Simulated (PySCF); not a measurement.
Species: C6H9P.
SMILES with atom numbers: `[CH:1]#[C:2][P:3]([CH3:4])[C:5](=[CH2:6])[CH3:7]` (hydrogens: H8 on C1; H9, H10, H11 on C4; H12, H13 on C6; H14, H15, H16 on C7)

The same species was optimised twice, with GFN2-xTB and with PBE0-D3(BJ)/def2-SVP (PySCF), and the same property calculations (PySCF, gas phase) were run on both structures.

```json
{"coordinate": "C1≡C2 (Å)", "GFN2-xTB": "1.203", "PBE0-D3(BJ)/def2-SVP": "1.217", "change": "+0.014"}
{"coordinate": "C5=C6 (Å)", "GFN2-xTB": "1.324", "PBE0-D3(BJ)/def2-SVP": "1.337", "change": "+0.013"}
{"coordinate": "P3–C4 (Å)", "GFN2-xTB": "1.863", "PBE0-D3(BJ)/def2-SVP": "1.855", "change": "-0.008"}
{"coordinate": "C5–C7 (Å)", "GFN2-xTB": "1.499", "PBE0-D3(BJ)/def2-SVP": "1.502", "change": "+0.003"}
{"coordinate": "P3–C5 (Å)", "GFN2-xTB": "1.844", "PBE0-D3(BJ)/def2-SVP": "1.841", "change": "-0.003"}
{"coordinate": "C2–P3 (Å)", "GFN2-xTB": "1.768", "PBE0-D3(BJ)/def2-SVP": "1.770", "change": "+0.002"}
{"coordinate": "C4–P3–C5 (°)", "GFN2-xTB": "97.8", "PBE0-D3(BJ)/def2-SVP": "101.0", "change": "+3.2"}
{"coordinate": "C2–P3–C4 (°)", "GFN2-xTB": "96.8", "PBE0-D3(BJ)/def2-SVP": "99.9", "change": "+3.1"}
{"coordinate": "C1–C2–P3 (°)", "GFN2-xTB": "171.9", "PBE0-D3(BJ)/def2-SVP": "174.4", "change": "+2.5"}
{"coordinate": "C2–P3–C5 (°)", "GFN2-xTB": "99.9", "PBE0-D3(BJ)/def2-SVP": "102.1", "change": "+2.2"}
{"coordinate": "P3–C5–C7 (°)", "GFN2-xTB": "113.3", "PBE0-D3(BJ)/def2-SVP": "113.5", "change": "+0.2"}
{"coordinate": "P3–C5–C6 (°)", "GFN2-xTB": "123.5", "PBE0-D3(BJ)/def2-SVP": "123.4", "change": "-0.1"}
{"coordinate": "C6–C5–C7 (°)", "GFN2-xTB": "123.1", "PBE0-D3(BJ)/def2-SVP": "123.0", "change": "-0.1"}
{"coordinate": "C2–P3–C5–C6 (°)", "GFN2-xTB": "-7", "PBE0-D3(BJ)/def2-SVP": "-12", "change": "-5"}
```

Rotational constants: A = 3214, B = 1730, C = 1302 MHz (GFN2-xTB) against A = 3143, B = 1726, C = 1256 MHz (PBE0-D3(BJ)/def2-SVP). Point groups within 0.08 Å: C1 and C1.

On the GFN2-xTB structure: lowest singlet, TDDFT (eV) 5.18 [B3LYP/def2-SVPD]; isotropic polarisability (au) 97.5 [B3LYP/def2-SVPD]; HOMO (eV) -6.49 [B3LYP/def2-SVPD]; LUMO (eV) -0.39 [B3LYP/def2-SVPD]; dipole (D) 1.16 [B3LYP/def2-SVPD]; HOMO (eV) -6.69 [PBE0/pcSseg-1]; LUMO (eV) -0.12 [PBE0/pcSseg-1]; dipole (D) 1.23 [PBE0/pcSseg-1]; GIAO shielding of C1 (ppm) 81.7 [PBE0/pcSseg-1]; GIAO shielding of C2 (ppm) 97.4 [PBE0/pcSseg-1]; GIAO shielding of P3 (ppm) 383.3 [PBE0/pcSseg-1]; GIAO shielding of C4 (ppm) 167.9 [PBE0/pcSseg-1]; GIAO shielding of C5 (ppm) 32.6 [PBE0/pcSseg-1]; GIAO shielding of C6 (ppm) 60.4 [PBE0/pcSseg-1]; GIAO shielding of C7 (ppm) 162.3 [PBE0/pcSseg-1].

What do these properties become on the PBE0-D3(BJ)/def2-SVP structure?

```tsv
property	level	on GFN2-xTB	on PBE0-D3(BJ)/def2-SVP	change
lowest singlet, TDDFT (eV)	B3LYP/def2-SVPD	5.18	4.92	-0.26
isotropic polarisability (au)	B3LYP/def2-SVPD	97.5	100.0	+2.5
HOMO (eV)	B3LYP/def2-SVPD	-6.49	-6.31	+0.18
LUMO (eV)	B3LYP/def2-SVPD	-0.39	-0.44	-0.05
dipole (D)	B3LYP/def2-SVPD	1.16	1.22	+0.06
energy, GFN2-xTB geometry as zero (kcal/mol)	B3LYP/def2-SVPD	0.0	-2.0	-2.0
HOMO (eV)	PBE0/pcSseg-1	-6.69	-6.51	+0.18
LUMO (eV)	PBE0/pcSseg-1	-0.12	-0.17	-0.05
dipole (D)	PBE0/pcSseg-1	1.23	1.28	+0.05
energy, GFN2-xTB geometry as zero (kcal/mol)	PBE0/pcSseg-1	0.0	-1.0	-1.0
GIAO shielding of C1 (ppm)	PBE0/pcSseg-1	81.7	79.1	-2.6
GIAO shielding of C2 (ppm)	PBE0/pcSseg-1	97.4	97.7	+0.3
GIAO shielding of P3 (ppm)	PBE0/pcSseg-1	383.3	371.4	-11.9
GIAO shielding of C4 (ppm)	PBE0/pcSseg-1	167.9	169.3	+1.4
GIAO shielding of C5 (ppm)	PBE0/pcSseg-1	32.6	32.7	+0.1
GIAO shielding of C6 (ppm)	PBE0/pcSseg-1	60.4	57.0	-3.4
GIAO shielding of C7 (ppm)	PBE0/pcSseg-1	162.3	161.0	-1.3
```

The heavy atoms differ by 0.085 Å rms after alignment. Among bonds between heavy atoms C1≡C2 and C5=C6 change most and about equally (+0.013 to +0.014 Å). Changes are differences of the printed values. Neither structure is proved a minimum here.

Shape of the structure used: `[CH:1]#[C:2][P:3]([CH3:4])[C:5](=[CH2:6])[CH3:7]`: C2–P3–C5–C6 -12°.

Wall-clock times with 16 atoms in the input: PBE0/pcSseg-1 NMR shielding (2 runs), 18 to 31 s each; PBE0-D3(BJ)/def2-SVP geometry optimisation, 86 s; TDDFT B3LYP/def2-SVPD (2 runs), 93 s to 1.9 min each. They ran on one thread of Arm Neoverse V1 or Arm Neoverse V2 (where recorded). This isn't a like-for-like benchmark. Some hosts were shared with other jobs.
